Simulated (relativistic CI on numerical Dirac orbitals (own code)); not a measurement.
What each ingredient does to the levels of Ts89+

Base calculation: Dirac-Coulomb-Breit CI, orbitals from a KLI potential per configuration, model QED, unscaled Slater integrals.

Configuration list (outside the closed core [Ne] 3s2): 3p6 3d10, 3p6 3d9 4s, 3p6 3d9 4p, 3p6 3d9 4d, 3p6 3d8 4s2, 3p5 3d10 4s, 3p6 3d9 4f, 3p6 3d8 4s 4p, 3p5 3d10 4p, 3p6 3d8 4s 4d, 3p6 3d8 4p2, 3p6 3d9 5s, 3p5 3d9 4s2, 3p5 3d10 4d, 3p6 3d9 5p, 3p6 3d8 4p 4d. Levels of other configurations are missing.

Variants: (1) Breit term removed. Shifts of the energy above 3p6 3d10 1S_0, in eV, for the lowest level and the first level of each name with at least 55 % of one term (blank where a level changes its place among those of its configuration and J or its character, or is not in the variant):

```
            Level     Base    Δ(1)
    3p6 3d10 1S_0     0.00    0.00
  3p6 3d9 4s 3D_3  4190.65   +2.72
  3p6 3d9 4s 1D_2  4195.15   +2.29
  3p6 3d9 4s 3D_1  4773.11  +10.61
  3p6 3d9 4s 3D_2  4775.23  +11.25
 3p6 3d9 4p 3F°_2  4984.73   +3.26
3p5 3d10 4s 3P°_2  5497.60  +13.44
3p5 3d10 4s 1P°_1  5504.64  +13.76
 3p6 3d9 4p 3F°_4  5698.88   +7.47
 3p6 3d9 4p 1P°_1  5708.58   +6.44
 3p6 3d9 4p 3D°_3  5709.05   +6.65
  3p6 3d9 4d 1P_1  6213.49  +11.66
  3p6 3d9 4d 3G_5  6216.20  +12.50
  3p6 3d9 4d 3D_3  6224.78  +10.98
```

At this charge energies of transitions that change n are usually good to better than 1 %, and those within a shell (Δn = 0) to a few per cent.

Ionisation energy from the two ground configurations alone: base 13679 eV; Breit term removed 13697.2 eV.

LS names give the leading component of a level, which can be under half, so a name can repeat, a term be missing and a line seem to break the LS rules.

Of two timed runs behind this, the shorter took 0.75 s of wall time and the longer 1.4 s, on one thread (processor not recorded).
